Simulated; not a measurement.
Species: Os. Configuration: [Xe] 4f14 5d6 6s2.

Method: Dirac Kohn-Sham, BLYP, spin-unpolarised, spherical densities, finite nucleus; open shells fill j = l - 1/2 first; Fermi nuclear charge, rms radius 5.4126 fm; computed with a radial shooting solver on a logarithmic mesh with Libxc functionals.

Energy parts (Ry):
total: -34559.3242
kinetic: 39210.3230
electron-nucleus: -86577.0375
Hartree: 13491.0085
exchange-correlation: -683.6183

Orbitals (lengths in bohr, moments of r in powers of bohr; <r^-3> diverges for s and p1/2; r(max) is where P^2 peaks):
\begin{tabular}{lrrrrr}
orbital & occ. & eigenvalue (Ry) & <r^-3> & r(max) & <1/r> \\ \hline
1s1/2 & 2 & -5419.944 & - & 0.01103 & 90.41 \\
2s1/2 & 2 & -943.2809 & - & 0.06360 & 22.09 \\
2p1/2 & 2 & -903.3696 & - & 0.04710 & 22.06 \\
2p3/2 & 4 & -790.7990 & 17920 & 0.05415 & 18.31 \\
3s1/2 & 2 & -219.4515 & - & 0.1790 & 8.110 \\
3p1/2 & 2 & -201.5429 & - & 0.1674 & 8.027 \\
3p3/2 & 4 & -176.9964 & 4098 & 0.1818 & 7.055 \\
3d3/2 & 4 & -146.9034 & 711.6 & 0.1421 & 6.951 \\
3d5/2 & 6 & -141.5855 & 599.3 & 0.1460 & 6.725 \\
4s1/2 & 2 & -46.25607 & - & 0.4053 & 3.418 \\
4p1/2 & 2 & -38.73277 & - & 0.4043 & 3.309 \\
4p3/2 & 4 & -32.96385 & 964.3 & 0.4344 & 2.970 \\
4d3/2 & 4 & -20.59841 & 148.1 & 0.4294 & 2.760 \\
4d5/2 & 6 & -19.52998 & 122.0 & 0.4388 & 2.680 \\
4f5/2 & 6 & -3.88071 & 23.60 & 0.4031 & 2.257 \\
4f7/2 & 8 & -3.67452 & 22.46 & 0.4078 & 2.225 \\
5s1/2 & 2 & -6.67534 & - & 0.9143 & 1.349 \\
5p1/2 & 2 & -4.35458 & - & 0.9741 & 1.220 \\
5p3/2 & 4 & -3.45447 & 147.4 & 1.056 & 1.098 \\
5d3/2 & 4 & -0.48230 & 11.01 & 1.336 & 0.7462 \\
5d5/2 & 2 & -0.40628 & 8.598 & 1.381 & 0.7124 \\
6s1/2 & 2 & -0.44108 & - & 2.482 & 0.4244 \\
6p1/2 & 0 & -0.11923 & - & 3.295 & 0.2951 \\
6p3/2 & 0 & -0.08091 & 5.790 & 3.782 & 0.2545 \\
\end{tabular}

The highest occupied level is 5d5/2 at -5.528 eV. Summed over all electrons, <r^2> = 66.99 bohr^2, which gives a Langevin (diamagnetic) susceptibility term of -53.1 x 10^-6 cm^3/mol. The density falls to 0.001 e/bohr^3 at r = 4.63 bohr. For comparison, the ionisation energy in NIST's Atomic Spectra Database is 8.438 eV (measured). In exact Kohn-Sham theory the highest level is minus the ionisation energy, but local and semilocal functionals leave it too shallow, through self-interaction and a potential that decays too fast; potentials with the right tail come closer.

Beside tabulated values, note that spin-unpolarised runs miss the spin-polarisation part of the exchange energy of open shells.

The calculation behind this took 0.22 s on one thread (processor not recorded).
